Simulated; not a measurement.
Program: an electronic-structure code.

The input (input.yaml):

```yaml
crystal:
  periodic: [false, false, false]
  atoms:
    - { symbol: B, position_ang: [-0.020688, 0.138117, 0.21577] }
    - { symbol: H, position_ang: [0.140353, -1.352452, 0.22744] }
    - { symbol: "N", position_ang: [1.24156, 0.406919, -0.451303] }
    - { symbol: H, position_ang: [1.423367, 0.075849, -1.390275] }
    - { symbol: H, position_ang: [2.077112, 0.407173, 0.121582] }
    - { symbol: "N", position_ang: [-1.289689, 0.127461, -0.491927] }
    - { symbol: H, position_ang: [-2.123744, -0.045712, 0.056583] }
    - { symbol: H, position_ang: [-1.367823, -0.241371, -1.431038] }
    - { symbol: F, position_ang: [-0.080448, 0.484015, 1.533166] }
magnetization:
  spin_polarized: true
  initial_magnetization: 1
basis:
  gaussian: { orbitals: def2-SVP }
hamiltonian:
  xc: pbe0
  dispersion: d4
neb:
  order_check: false
  images: 9
  f_tol: 0.03
  max_iterations: 8
  final_atoms:
    - { symbol: F, position_ang: [1.0270057, -0.54893826, 2.24932638] }
    - { symbol: H, position_ang: [-1.48779969, 0.30426072, -1.92080038] }
    - { symbol: H, position_ang: [-2.34647705, -0.18559533, -0.54573912] }
    - { symbol: "N", position_ang: [-1.44575779, 0.03635631, -0.94319588] }
    - { symbol: H, position_ang: [1.37221444, 0.52843642, -1.47909017] }
    - { symbol: H, position_ang: [1.80015202, 0.1360413, 0.12631413] }
    - { symbol: "N", position_ang: [1.06204437, 0.23631914, -0.5589799] }
    - { symbol: H, position_ang: [0.27936814, -0.48207107, 1.67105747] }
    - { symbol: B, position_ang: [-0.26075015, -0.02481022, -0.20889453] }
  initial_path: idpp
```

Launched with:

```bash
$ dft run input.yaml --threads 2 --pin off --max-ram 3072MiB --backend cpu --events-out ev --progress --plain --runs-dir out
```

Q: What happens when this is run?

A: The input was rejected before any iteration.

```
Error: 6 input errors — fix all and re-run
  1. invalid value for `neb.final_atoms`: atom 0 is F but atom 0 of crystal.atoms is B — the final endpoint must list the same atoms in the same order
  2. invalid value for `neb.final_atoms`: atom 2 is H but atom 2 of crystal.atoms is N — the final endpoint must list the same atoms in the same order
  3. invalid value for `neb.final_atoms`: atom 3 is N but atom 3 of crystal.atoms is H — the final endpoint must list the same atoms in the same order
  4. invalid value for `neb.final_atoms`: atom 5 is H but atom 5 of crystal.atoms is N — the final endpoint must list the same atoms in the same order
  5. invalid value for `neb.final_atoms`: atom 6 is N but atom 6 of crystal.atoms is H — the final endpoint must list the same atoms in the same order
  6. invalid value for `neb.final_atoms`: atom 8 is B but atom 8 of crystal.atoms is F — the final endpoint must list the same atoms in the same order
```

Timing: the PBE0-D4/def2-SVP path search behind this (9 atoms in its input) lasted 0.03 s of wall time on 2 threads of Arm Neoverse V1. The host was shared, so the time is rough. The program was a development build.
